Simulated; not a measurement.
The numbers below are computed, except where a source is named.
Ra5+, 83 electrons, occupied as [Hg] 6p3 (the NIST ground configuration). Code: a radial shooting solver on a logarithmic mesh with Libxc functionals. Model: scalar-relativistic Kohn-Sham, r2SCAN, spin-polarised, spherical densities, finite nucleus; open shells are filled with parallel spins first (spin-orbit coupling, left out, can overturn this in heavy ions); meta-GGA in the generalised Kohn-Sham scheme; Fermi nuclear charge, rms radius 5.7211 fm.

Local quantities along the radius. ELF = 1/(1 + alpha^2) is the electron localisation function; alpha = (tau - tau_W)/tau_unif compares the Pauli kinetic energy density with that of the uniform gas (summed over spins); 4 pi r^2 rho is in e/bohr; r v_xc is r times the local exchange-correlation potential of spin up (hartree bohr, multiplicative part alone). tau is taken from the large components.

| r (bohr) | ELF | alpha | 4 pi r^2 rho | r v_xc |
|---|---|---|---|---|
| 0.0005726 | 1.000 | 0.01853 | 7.999 | -0.1327 |
| 0.0007698 | 1.000 | 0.01990 | 12.20 | -0.1504 |
| 0.001027 | 1.000 | 0.02188 | 18.17 | -0.1740 |
| 0.00138 | 0.999 | 0.02489 | 26.89 | -0.2054 |
| 0.001856 | 0.999 | 0.02951 | 38.92 | -0.2450 |
| 0.002475 | 0.999 | 0.03662 | 54.19 | -0.2920 |
| 0.003328 | 0.998 | 0.04880 | 73.26 | -0.3490 |
| 0.004439 | 0.995 | 0.06996 | 93.44 | -0.4124 |
| 0.005968 | 0.988 | 0.1123 | 112.3 | -0.4847 |
| 0.008024 | 0.960 | 0.2041 | 123.9 | -0.5644 |
| 0.0107 | 0.857 | 0.4093 | 124.2 | -0.6355 |
| 0.01439 | 0.575 | 0.8599 | 115.7 | -0.5891 |
| 0.01934 | 0.345 | 1.377 | 110.8 | -0.6134 |
| 0.0258 | 0.414 | 1.191 | 124.8 | -0.7223 |
| 0.03469 | 0.663 | 0.7128 | 155.7 | -0.9612 |
| 0.04664 | 0.736 | 0.5983 | 170.4 | -1.078 |
| 0.0622 | 0.524 | 0.9534 | 149.5 | -1.050 |
| 0.08363 | 0.355 | 1.347 | 134.9 | -0.9934 |
| 0.1115 | 0.612 | 0.7966 | 157.6 | -1.413 |
| 0.15 | 0.678 | 0.6888 | 148.9 | -1.496 |
| 0.2016 | 0.320 | 1.459 | 100.9 | -1.256 |
| 0.2689 | 0.517 | 0.9661 | 106.3 | -1.615 |
| 0.3616 | 0.715 | 0.6319 | 105.8 | -1.825 |
| 0.4861 | 0.422 | 1.170 | 57.09 | -1.430 |
| 0.6483 | 0.407 | 1.207 | 35.47 | -1.433 |
| 0.8717 | 0.667 | 0.7058 | 27.76 | -1.518 |
| 1.172 | 0.457 | 1.091 | 14.29 | -1.258 |
| 1.563 | 0.478 | 1.044 | 6.904 | -1.308 |
| 2.102 | 0.736 | 0.5997 | 2.983 | -1.204 |
| 2.803 | 0.557 | 0.8920 | 0.6561 | -0.7196 |
| 3.768 | 0.055 | 4.140 | 0.04393 | -0.001054 |
| 5.067 | 0.000 | 54.87 | 0.0006585 | -0.05598 |

On this mesh the ELF has minima near r = 0.022, 0.084, 0.20, 0.56, 1.4 bohr, which separate the shells, and maxima near 0.047 (0.74), 0.13 (0.70), 0.36 (0.71), 0.87 (0.67), 2.1 (0.74).

The run behind this needed 0.35 s on one thread (processor not recorded).
